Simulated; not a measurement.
Consider the redistribution: `B[CH](Cl)[Zn][F]` + `C#CBO` → `C#[C][Zn][F]` + `BC(Cl)BO`.

Gas-phase electronic energies from the program, PBE0-D4/def2-TZVP geometries. CCSD(T)/CBS adds triple-zeta CCSD(T) − MP2 to the extrapolated MP2 energy (def2 sets, frozen cores). DFT in def2-TZVPP. B3LYP here is the variant with VWN-RPA as its local correlation; programs differ in this. Scalar relativity is left out up to krypton. One conformer a species, not always the lowest.

```csv
level,ΔE (kJ/mol)
PBE-D4,13.3
r2SCAN-D4,6.5
ωB97X-V,-9.6
B2PLYP,0.6
PBE,13.9
B3LYP,4.6
HF/def2-TZVPP,-20.9
CCSD(T)/def2-TZVPP,-4.3
```

**Question.** What does CCSD(T)/CBS give? (Best estimate.)

**Answer.** Computed: +1.7 kJ/mol. The listed levels differ from it by 11.6, 4.8, -11.3, -1.1, 12.2, 2.9, -22.6, -6.0 kJ/mol.

Largest T1 diagnostic among the species: 0.017.

From PBE to PBE0 (25 % exact exchange), in def2-TZVPP and without D4, ΔE moves by −8.9 kJ/mol. In def2-TZVPP, CCSD(T) changes the Hartree–Fock value by +16.5 kJ/mol (the triples alone add +3.9 kJ/mol) and MP2 changes it by +18.3 kJ/mol.

CCSD(T)/CBS has its own doubt, a few kJ/mol, so smaller differences from it don't rank the levels.

Wall-clock times of runs on species here (5 to 10 atoms): PBE-D4/def2-TZVPP single point (4 runs), 1.6 to 2.3 s each on 2 to 4 threads; PBE0-D4/def2-TZVP vibrational analysis (2 runs), 57 to 67 s each on 2 threads. They ran on various Arm Neoverse and Intel Xeon processors. The hosts were shared with other jobs. The program was a development build.
